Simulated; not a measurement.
Input (PBE0/def2-QZVPP):
A basis named .json is the Basis Set Exchange file of that set.

Input:
```yaml
crystal:
  periodic: [false, false, false]
  atoms:
    - {symbol: C, position_ang: [-1.90210376, -0.12868891, -0.09716108]}
    - {symbol: C, position_ang: [-0.64421110, -0.16066583, -0.01285043]}
    - {symbol: C, position_ang: [0.62481021, 0.10996871, 0.02031917]}
    - {symbol: O, position_ang: [1.78485631, 0.23330429, 0.07189210]}
    - {symbol: H, position_ang: [-2.74982253, -0.79011814, -0.03698276]}
basis:
  gaussian:
    orbitals: def2-QZVPP.json
hamiltonian:
  xc: {name: PBE0}
magnetization: {spin_polarized: true, initial_magnetization: 1}
```

End of the output:

```
integrals: 0.11 GiB planned
745 factors; their error is unknown
mean field: 1.46 GiB planned
mean field evaluation 1: about -5162.2310 eV, gradient 3.2e1 eV
mean field evaluation 2: about -5161.2529 eV, gradient 3.5e1 eV
mean field evaluation 4: about -5166.4423 eV, gradient 4.5e0 eV
mean field evaluation 8: about -5166.5520 eV, gradient 2.3e-1 eV
mean field evaluation 16: about -5166.5584 eV, gradient 9.9e-4 eV
mean field evaluation 32: about -5166.5584 eV, gradient 1.6e-5 eV
mean field -5166.55837723 eV, -189.8675183442 hartree, gradient 1.6e-5 eV, S^2 0.768941; 1 other end points of the search recorded, 0 dependent functions left out
reference -5166.55840510 eV, -189.8675193684 hartree; 14, 13 occupied and 244, 245 virtual orbitals, 745 factors
Total energy: -5166.55840510 eV, -189.8675193684 hartree
```
